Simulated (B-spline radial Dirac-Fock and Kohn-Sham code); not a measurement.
# Cf 5d3/2: cross section and angular parameters

System: the free californium atom, configuration 1s2 2s2 2p6 3s2 3p6 3d10 4s2 4p6 4d10 4f14 5s2 5p6 5d10 5f10 6s2 6p6 7s2; threshold 137.0 eV (tabulated edge). The computed values come from an atomic code on a B-spline grid: Dirac-Hartree-Slater photoionisation with a Latter tail; cross sections with all multipoles, angular parameters from the dipole term and its interference with E2.

Input file task.json (cfg lists n, l and occupation; rrms is the nuclear radius in fm):

```json
{"items": [{
  "Z": 98,
  "q": 0,
  "cfg": [[1, 0, 2], [2, 0, 2], [2, 1, 6], [3, 0, 2], [3, 1, 6], [3, 2, 10], [4, 0, 2], [4, 1, 6], [4, 2, 10], [4, 3, 14], [5, 0, 2], [5, 1, 6], [5, 2, 10], [5, 3, 10], [6, 0, 2], [6, 1, 6], [7, 0, 2]],
  "A": 251,
  "rrms": 5.8435,
  "do": "xps",
  "hv": [113.0, 192.0, 200, 216.0, 223.0, 250.0, 270.0, 300, 486.0, 870.0, 963.0, 1150.0, 1253.6, 1486.9, 1850.0, 2510.0, 2800.0, 3440.0, 4000, 5414.7, 5960.0, 6000, 6390.0, 7050.0, 7530.0, 7670.0, 9251.7, 10500.0, 11400.0, 12900.0],
  "edges": {"K": 134939.0, "L1": 26010.0, "L2": 25108.0, "L3": 19907.0, "M1": 6761.0, "M2": 6345.0, "M3": 5116.0, "M4": 4484.0, "M5": 4247.0, "N1": 1813.0, "N2": 1620.0, "N3": 1292.0, "N4": 991.0, "N5": 930.0, "N6": 538.0, "N7": 520.0, "O1": 416.0, "O2": 341.0, "O3": 245.0, "O4": 137.0, "O5": 122.0}
}]}
```

Launch: `python xray2_run.py task.json out`

For linearly polarised light dσ/dΩ = σ/(4π) [1 + β P₂(cos θ) + (δ + γ cos²θ) sin θ cos φ], with θ from the polarisation vector and φ the angle between the beam and the projection of the electron momentum on the plane normal to the polarisation.

| hν (eV) | σ (kb) | β | γ | δ |
| --- | --- | --- | --- | --- |
| 192 | 619 | 1.307 | -0.198 | -0.009 |
| 200 | 510 | 1.446 | -0.312 | 0.005 |
| 216 | 355 | 1.599 | -0.500 | 0.046 |
| 223 | 306 | 1.616 | -0.527 | 0.062 |
| 250 | ? | ? | ? | ? |
| 270 | 140 | 1.010 | 0.195 | 0.007 |
| 300 | 105 | 0.253 | 0.524 | -0.071 |
| 486 | 89.1 | -0.640 | -0.129 | 0.092 |
| 870 | 73.5 | 0.367 | 0.220 | 0.054 |
| 963 | 67.3 | 0.497 | 0.234 | 0.039 |
| 1150 | 56.0 | 0.695 | 0.218 | 0.019 |
| 1253.6 | 50.5 | 0.779 | 0.195 | 0.012 |
| 1486.9 | 40.3 | 0.925 | 0.133 | 0.002 |
| 1850 | 29.0 | 1.078 | 0.046 | -0.001 |
| 2510 | 17.1 | 1.240 | -0.038 | 0.007 |
| 2800 | 13.9 | 1.285 | -0.046 | 0.012 |
| 3440 | 9.23 | 1.354 | -0.022 | 0.024 |
| 4000 | 6.70 | 1.392 | 0.032 | 0.034 |
| 5414.7 | 3.36 | 1.441 | 0.236 | 0.055 |
| 5960 | 2.67 | 1.450 | 0.327 | 0.063 |
| 6000 | 2.62 | 1.450 | 0.334 | 0.063 |
| 6390 | 2.25 | 1.454 | 0.401 | 0.068 |
| 7050 | 1.75 | 1.456 | 0.517 | 0.076 |
| 7530 | 1.48 | 1.456 | 0.600 | 0.081 |
| 7670 | 1.41 | 1.456 | 0.625 | 0.083 |
| 9251.7 | 0.854 | 1.446 | 0.893 | 0.100 |
| 10500 | 0.601 | 1.433 | 1.092 | 0.112 |
| 11400 | 0.476 | 1.422 | 1.229 | 0.121 |
| 12900 | 0.333 | 1.402 | 1.444 | 0.135 |

Q: Give the values at 250 eV.

A: σ = 187 kb, β = 1.407, γ = -0.221, δ = 0.064.
